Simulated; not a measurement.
A set of 12 reactions (isomerisation), with CCSD(T)/CBS values in kJ/mol:

```json
{"reaction": "`CN[SiH2]C=O` → `CN(C)[Si]O`", "ΔE": "-130.9"}
{"reaction": "`CBC(N)C#N` → `BC=C(N)C=N`", "ΔE": "53.4"}
{"reaction": "`CC(=O)OC(C)C` → `CCC(C)C(=O)O`", "ΔE": "-20.4"}
{"reaction": "`C=C1C=C1OC` → `C#CCC(C)=O`", "ΔE": "-185.3"}
{"reaction": "`F[CH2][AlH][SiH3]` → `F[SiH2][CH2][AlH2]`", "ΔE": "-265.5"}
{"reaction": "`BCN=C` → `BC(C)=N`", "ΔE": "-36.4"}
{"reaction": "`B[NH][GeH3]` → `N[BH][GeH3]`", "ΔE": "2.2"}
{"reaction": "`CB(O)[SiH2][SiH3]` → `[SiH3]BOC[SiH3]`", "ΔE": "131.1"}
{"reaction": "`CC1=C(F)[SiH2]1` → `CC1=C[SiH]1F`", "ΔE": "-229.2"}
{"reaction": "`C[SiH](C)OP` → `C[Si](C)(O)P`", "ΔE": "-31.2"}
{"reaction": "`BN[Si](C)(O)F` → `CBO[SiH](N)F`", "ΔE": "0.1"}
{"reaction": "`BCN=C` → `CB1CN1`", "ΔE": "-126.4"}
```

Isolated molecules relaxed with PBE0-D4/def2-TZVP; ΔE leaves out vibrations. CCSD(T)/CBS is the MP2 limit (def2-TZVPP, def2-QZVPP) plus CCSD(T) − MP2 in def2-TZVPP, frozen cores. Functionals use def2-TZVPP. B3LYP here is the variant with VWN-RPA as its local correlation; programs differ in this. For Ge outer-core shells are correlated without core-valence functions, which leaves a few kJ/mol of doubt a bond. Scalar relativity is left out up to krypton. Each species was taken in one conformer, which may not be the lowest.

Task: Give the mean, mean absolute and largest difference (level minus CCSD(T)/CBS, kJ/mol) for: PBE-D4, PBE0-D4, B3LYP-D4, ωB97M-V, B2PLYP, r2SCAN, MP2/def2-TZVPP, SCS-MP2/def2-TZVPP, CCSD/def2-TZVPP, CCSD(T)/def2-TZVPP, HF/def2-QZVPP, SCS-MP2/def2-QZVPP, HF/CBS(def2), CCSD/CBS(def2). (Estimate.)

Result: Computed: 
```csv
level,mean,mean absolute,largest
PBE-D4,3.9,15.9,36.9
PBE0-D4,3.0,12.2,35.1
B3LYP-D4,3.5,8.4,-22.2
ωB97M-V,1.0,4.3,11.6
B2PLYP,2.2,4.9,7.0
r2SCAN,2.0,10.2,27.7
MP2/def2-TZVPP,-1.7,5.4,-16.9
SCS-MP2/def2-TZVPP,2.0,6.5,14.7
CCSD/def2-TZVPP,2.5,3.8,10.9
CCSD(T)/def2-TZVPP,1.9,2.5,5.8
HF/def2-QZVPP,8.3,16.1,33.5
SCS-MP2/def2-QZVPP,0.8,6.5,12.8
HF/CBS(def2),8.2,16.2,33.4
CCSD/CBS(def2),0.6,2.2,7.5
```

The largest T1 diagnostic in the set is 0.015, for `BC(C)=N` (customary mark 0.02).

CCSD(T)/CBS is a level of theory with its own doubt, and the functionals carry their triple-zeta basis error, so these figures describe this set and don't rank the functionals.

Wall-clock times of runs on species here (9 to 17 atoms): PBE-D4/def2-TZVPP single point (23 runs), 1.1 to 8.5 s each on 2 to 4 threads, plus one NVIDIA H100 GPU for 4 of the runs; B97M-V/def2-TZVPP single point (13 runs), 2.9 to 13 s each on 2 to 4 threads, plus one NVIDIA H100 GPU for 2 of the runs; MP2/def2-QZVPP single point (23 runs), 3.4 to 98 s each on 2 to 4 threads, plus one NVIDIA H100 GPU for 4 of the runs; PBE0-D4/def2-TZVP vibrational analysis (11 runs), 37 s to 3.8 min each on 2 to 4 threads. They ran on various AMD EPYC, Arm Neoverse and Intel Xeon processors (where recorded). Some hosts and some GPUs were shared, so the times are rough. The program was a development build.
